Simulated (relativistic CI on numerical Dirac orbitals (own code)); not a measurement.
Computed by Dirac-Coulomb-Breit CI, separate exchange-only KLI orbitals for each configuration, model QED, unscaled Slater integrals (own radial code, finite nucleus).

Configurations in the expansion (outside the closed core [Kr] 4d10): 4f¹⁴5s²5p², 4f¹⁴5s5p³, 4f¹⁴5s²5p5d, 4f¹⁴5p⁴, 4f¹⁴5s²5d², 4f¹⁴5s5p²5d, 4f¹⁴5s²5p5f, 4f¹⁴5s²5p5g, 4f¹⁴5s5p²5f, 4f¹⁴5p²5d², 4f¹⁴5s²5f², 4f¹²5s²5p⁴, 4f¹³5s²5p³, 4f¹⁴5p³5d, 4f¹⁴5s5p5d², 4f¹⁴5s5p²5g, 4f¹⁴5s²5d5f, 4f¹³5s5p⁴, 4f¹⁴5s²5p6s, 4f¹⁴5s²5d6s, 4f¹⁴5s²5g², 4f¹⁴5p²5f², 4f¹⁴5s²5p6p, 4f¹⁴5p³5f, 4f¹⁴5s²5d5g, 4f¹⁴5s5p5d5f, 4f¹³5s5p³5d, 4f¹⁴5p³6s, 4f¹³5s²5p5d², 4f¹³5s²5p²5d, 4f¹⁴5s5p5d6s, 4f¹⁴5s²5f6s, 4f¹⁴5s5p²6s, 4f¹⁴5s²5p6d, 4f¹⁴5p²5g², 4f¹⁴5s²6s². Levels of other configurations are missing.

At this charge energies of transitions that change n are usually good to better than 1 %, and those within a shell (Δn = 0) to a few per cent.

Outline of the computed level scheme of Es XXXVI. Lowest level of each configuration: 4f¹⁴5s²5p² ³P0 at 0.000 eV; 4f¹⁴5s5p³ ³P°2 at 193.591 eV; 4f¹⁴5s²5p5d ³F°2 at 239.066 eV; 4f¹⁴5s5p²5d ³D1 at 321.528 eV; 4f¹⁴5p⁴ ³P2 at 401.642 eV; 4f¹³5s²5p³ ³G5 at 405.801 eV; 4f¹⁴5s²5p5f ³G3 at 417.953 eV.

Some strong electric-dipole decays among the lowest 45 levels: 4f¹⁴5s²5p5d ³D°1 → 4f¹⁴5s²5p² ³P0 (3.0e+12 s⁻¹); 4f¹⁴5s²5p5d ³P°0 → 4f¹⁴5s²5p² ³P1 (2.1e+12 s⁻¹); 4f¹⁴5s²5p5d ³F°3 → 4f¹⁴5s²5p² ¹D2 (2.0e+12 s⁻¹); 4f¹⁴5s²5p5d ³P°1 → 4f¹⁴5s²5p² ³P1 (1.9e+12 s⁻¹); 4f¹⁴5s²5p5d ³D°2 → 4f¹⁴5s²5p² ¹D2 (1.4e+12 s⁻¹); 4f¹⁴5s5p³ ¹D°2 → 4f¹⁴5s²5p² ¹D2 (1.3e+12 s⁻¹); 4f¹⁴5s²5p5d ³D°2 → 4f¹⁴5s²5p² ³P1 (1.1e+12 s⁻¹); 4f¹⁴5s²5p5d ³D°3 → 4f¹⁴5s²5p² ³P2 (1.1e+12 s⁻¹).

LS names give the leading component of a level, which can be under half, so a name can repeat, a term be missing and a line seem to break the LS rules.

Timing: the calculation behind this needed 4.2 s of wall time on one thread (processor not recorded).
